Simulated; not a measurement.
C9H10O can be A, `C=COCc1ccccc1`, or B, `c1ccc2c(c1)CCCO2`.

Isolated molecules relaxed with PBE0-D4/def2-TZVP; ΔE leaves out vibrations. CCSD(T)/CBS adds triple-zeta CCSD(T) − MP2 to the extrapolated MP2 energy (def2 sets, frozen cores). DFT in def2-TZVPP. B3LYP here is the variant with VWN-RPA as its local correlation; programs differ in this. Each species was taken in one conformer, which may not be the lowest.

A:

```xyz
20

C     1.195   -1.657    3.481
C     1.369   -0.708    2.573
O     0.598   -0.602    1.470
C     0.932    0.476    0.606
C    -0.002    0.467   -0.561
C     0.307   -0.259   -1.705
C    -0.571   -0.290   -2.777
C    -1.768    0.407   -2.714
C    -2.084    1.134   -1.575
C    -1.204    1.163   -0.506
H     1.842   -1.693    4.346
H     0.415   -2.401    3.379
H     2.152    0.043    2.671
H     0.850    1.423    1.154
H     1.969    0.365    0.265
H     1.243   -0.806   -1.753
H    -0.319   -0.858   -3.666
H    -2.454    0.386   -3.553
H    -3.018    1.682   -1.523
H    -1.451    1.730    0.386
```

B:

Z-matrix (Å, degrees):
```
C
C 1 1.503
C 1 1.519 2 110.5
H 1 1.097 2 109.8 3 -120.8
H 1 1.093 2 109.7 3 122.7
C 2 1.396 1 120.4 3 17.6
C 2 1.391 1 121.5 3 -161.2
C 3 1.511 1 109.0 2 -46.4
H 3 1.094 1 110.4 2 73.2
H 3 1.093 1 111.3 2 -167.5
C 6 1.392 2 120.6 1 -178.3
O 6 1.357 2 123.1 1 0.4
C 7 1.383 2 121.8 1 178.8
H 7 1.086 2 118.4 1 -0.7
H 8 1.099 3 110.2 1 -59.5
H 8 1.091 3 112.0 1 -180.0
C 11 1.381 6 120.1 2 -0.6
H 11 1.084 6 118.4 2 179.5
H 13 1.083 7 120.3 2 -180.0
H 17 1.084 11 119.6 6 -179.8
```

(1) Which is lower in electronic energy at CCSD(T)/CBS, and by how much? (Best estimate.)

(2) Give E(B) − E(A) in kcal/mol with B2PLYP, PBE-D4, r2SCAN-D4, MP2/def2-TZVPP, B3LYP, CCSD/def2-TZVPP, CCSD(T)/def2-TZVPP. (Best estimate.)

Largest T1 diagnostic: 0.011.

## Answers

(1) Computed: B, by 25.4 kcal/mol.

(2) The program gave: B2PLYP -23.0, PBE-D4 -26.3, r2SCAN-D4 -26.7, MP2/def2-TZVPP -28.2, B3LYP -20.4, CCSD/def2-TZVPP -25.6, CCSD(T)/def2-TZVPP -25.6. None reverses the order clearly.

The D4 term adds −2.6 kcal/mol with B3LYP and −1.4 kcal/mol with PBE0; it sums over pairs of atoms, weighted by their polarisabilities, and B3LYP, whose exchange is more repulsive, gets the larger term. In def2-TZVPP, CCSD(T) changes the Hartree–Fock value by −4.7 kcal/mol (the triples alone add −0.0 kcal/mol) and MP2 changes it by −7.3 kcal/mol.

Wall-clock times of runs on species here (20 atoms): PBE0-D4/def2-TZVPP single point (2 runs), 2.7 to 3.1 s each; r2SCAN-D4/def2-TZVPP single point (2 runs), 3.5 to 4.9 s each; PBE-D4/def2-TZVPP single point (2 runs), 3.8 to 5.5 s each; PBE0-D4/def2-TZVP relaxation (2 runs), 21 to 31 s each; CCSD(T)/def2-TZVPP single point (2 runs), 29 to 31 s each. They ran on one NVIDIA H100 GPU, with 4 to 6 threads of AMD EPYC 7R13 (where recorded). Some hosts and some GPUs were shared, so the times are rough. The program was a development build.
